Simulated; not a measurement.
The gradient vanishes at this geometry of GaH2(NH2) (point group C2v).

```xyz
6

Ga     0.4306     0.7577    -0.0173
H      1.8622     0.7089    -0.6560
H     -0.3175     2.0096     0.5598
N     -0.4716    -0.8301     0.0642
H     -0.1005    -1.7117    -0.2735
H     -1.4031    -0.9343     0.4521
```
Charge 0, spin multiplicity 1.

### Question
A frequency calculation with PBE/def2-TZVP, restricted follows. What does it show?

### Answer
Minimum. Vibrational wavenumbers (cm⁻¹): 273, 421, 538, 592, 664, 719, 744, 1514, 1940, 1949, 3501, 3606.
